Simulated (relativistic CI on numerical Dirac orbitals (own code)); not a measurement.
**Es XXXI: q coefficients and field-shift factors**

Calculated at this level of theory: Dirac-Coulomb-Breit CI, orbitals from a KLI potential per configuration, derivatives by finite differences, unscaled Slater integrals, QED left out (own radial code, finite nucleus).

Configuration list (outside the closed core [Kr] 4d10 4f14): 5s2.5p6.5d, 5s2.5p6.5f, 5s2.5p5.5d2, 5s2.5p6.6s, 5s.5p6.5d2, 5s2.5p5.5d.5f, 5s2.5p6.6p. Double excitations out of closed p, d and f shells are left out; levels of such configurations are missing from the list, as are those of other unlisted configurations, and high levels can miss mixing partners.

With x = (α/α₀)² − 1 an excitation energy changes as ω = ω₀ + qx; K = 2q/ω₀ is the relative enhancement. Terms are leading LS components, so labels can repeat. The field-shift factor is F = δν/δ⟨r²⟩ for the transition from the lowest level.

Lowest level 5s2.5p6.5d 2D_3/2.

| Level | ω₀ (cm⁻¹) | q (cm⁻¹) | K | F (GHz/fm²) |
| --- | --- | --- | --- | --- |
| 5s2.5p6.5d 2D_5/2 | 150585 | 152700 | 2.03 | 23.7 |
| 5s2.5p5.5d2 4D°_3/2 | 972935 | 53940 | 0.111 | 69.8 |
| 5s2.5p5.5d2 4D°_1/2 | 976562 | 64490 | 0.132 | 70.8 |
| 5s2.5p5.5d2 4F°_5/2 | 993985 | 57120 | 0.115 | 71 |
| 5s2.5p5.5d2 2G°_7/2 | 1004477 | 52690 | 0.105 | 70.3 |
| 5s2.5p5.5d2 2P°_3/2 | 1046113 | 61940 | 0.118 | 72.3 |
| 5s2.5p5.5d2 4D°_5/2 | 1107830 | 203500 | 0.367 | 92.7 |
| 5s2.5p5.5d2 4G°_9/2 | 1127896 | 204300 | 0.362 | 93.7 |
| 5s2.5p5.5d2 4F°_7/2 | 1129642 | 208100 | 0.368 | 94.3 |
| 5s2.5p5.5d2 4D°_3/2 | 1140432 | 208900 | 0.366 | 92.7 |
| 5s2.5p5.5d2 4P°_5/2 | 1143267 | 207900 | 0.364 | 94 |
| 5s2.5p5.5d2 2H°_11/2 | 1152608 | 207000 | 0.359 | 95.5 |
| 5s2.5p5.5d2 2G°_7/2 | 1156018 | 204400 | 0.354 | 94.2 |

At this charge energies of transitions that change n are usually good to better than 1 %, and those within a shell (Δn = 0) to a few per cent.
